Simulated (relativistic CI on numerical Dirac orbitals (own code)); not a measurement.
**Level scheme of Lv46+**

Computed by Dirac-Coulomb-Breit CI, orbitals from a KLI potential per configuration, model QED, unscaled Slater integrals (own radial code, finite nucleus).

CI space (outside the closed core [Kr] 4d10 4f14): 5s2 5p6 5d2, 5s2 5p6 5d 5f, 5s2 5p5 5d3, 5s2 5p6 5d 5g, 5s2 5p6 5d 6s, 5s2 5p5 5d2 5f, 5s 5p6 5d3, 5s2 5p6 5f 6s, 5s2 5p5 5d2 5g, 5s2 5p6 5d 6p, 5s 5p6 5d2 5f, 5s2 5p6 5f 5g, 5s2 5p6 5d 6d, 5s2 5p5 5d2 6s, 5s 5p6 5d2 5g, 5s2 5p6 5d 6f, 5s2 5p5 5d2 6p, 5s2 5p6 5d 7s, 5s2 5p6 5d 6g, 5s2 5p6 5d 7p, 5s 5p6 5d 5f 6s, 5s2 5p6 5f2, 5s2 5p5 5f3, 5s2 5p6 5g2, 5s2 5p5 5f 5g2, 5s2 5p6 6s2, 5s2 5p5 5f 6s2, 5p6 5d4, 5p5 5d5, 5p5 5d4 5f, 5s2 5p6 5g 6s, 5s2 5p5 5f 5g 6s. Double excitations out of closed p, d and f shells are left out; levels of such configurations are missing from the list, as are those of other unlisted configurations, and high levels can miss mixing partners. These lack a partner that the ground configuration has and come out too high: 5s2 5p5 5d2 5g, 5s 5p6 5d2 5f, 5s2 5p5 5d2 6s, 5s 5p6 5d2 5g, 5s2 5p5 5d2 6p.

The lowest level is 5s2 5p6 5d2 3F_2, with 70 % of that term; Hund's rules for 5s2 5p6 5d2 give 3F with J = 2, in agreement.

```csv
No.,Configuration,Term,J,E (cm⁻¹),%,Next component (%)
1,5s2 5p6 5d2,3F,2,0,70,25 1D
2,5s2 5p6 5d2,3P,0,65893,65,34 1S
3,5s2 5p6 5d2,3F,3,402629,100,
4,5s2 5p6 5d2,3P,2,431008,50,27 1D
5,5s2 5p6 5d2,3P,1,441619,99,
6,5s2 5p6 5d2,1G,4,443607,75,24 3F
7,5s2 5p6 5d2,3F,4,828443,75,24 1G
8,5s2 5p6 5d2,1D,2,851954,47,46 3P
9,5s2 5p6 5d2,1S,0,921213,65,34 3P
10,5p5 5d3(2D),3D°,2,1464945,28,17 5F°
11,5p5 5d3(4F),5D°,1,1485800,25,23 3P°
12,5p5 5d3(2D),3P°,0,1489615,49,43 5D°
13,5p5 5d3(2D),3F°,3,1502417,26,18 3G°
14,5p5 5d3(4F),5F°,3,1832344,37,23 3D°
15,5p5 5d3(4P),5S°,2,1851376,26,23 3P°
16,5p5 5d3(4F),5G°,4,1854119,30,23 3F°
17,5p5 5d3(4F),5D°,2,1872337,37,34 3F°
18,5p5 5d3(4F),5D°,1,1874107,41,34 3D°
19,5p5 5d3(4F),5D°,0,1882695,40,38 3P°
20,5p5 5d3(2F),3G°,5,1883196,34,33 3H°
21,5p5 5d3(4F),3G°,3,1885984,44,22 3F°
22,5p5 5d3(2G),3F°,4,1886003,29,21 3H°
23,5p5 5d3(2G),3H°,6,1887599,42,26 3I°
24,5p5 5d3(4F),3G°,4,1911393,33,24 3F°
25,5p5 5d3(4P),3D°,2,1915245,33,24 5D°
26,5p5 5d3(2P),3S°,1,1915352,32,27 3P°
27,5p5 5d3(4F),3G°,3,1922346,27,22 3F°
28,5p5 5d3(2G),1H°,5,1943834,32,31 3G°
29,5p5 5d3(2D),3F°,4,1966964,41,20 3G°
30,5p5 5d3(2D),3P°,2,1978546,32,21 3D°
```

Energies count from the lowest computed level; ° marks odd parity. Percentages are summed over parent terms; the parents shown are those of the largest component, closed shells are left out there.

The mean weight of the leading LS term, summed over parents, in these 30 levels is 45 %, and that of the leading jj configuration (from the same eigenvectors) 99 %, so jj coupling describes them better and the LS labels are nominal.

At this charge energies of transitions that change n are usually good to better than 1 %, and those within a shell (Δn = 0) to a few per cent.

LS names give the leading component of a level, which can be under half, so a name can repeat, a term be missing and a line seem to break the LS rules.

The calculation behind this took 15 s on one thread of Intel Xeon Platinum 8488C (Sapphire Rapids). The host was shared with other jobs, which can slow a run.
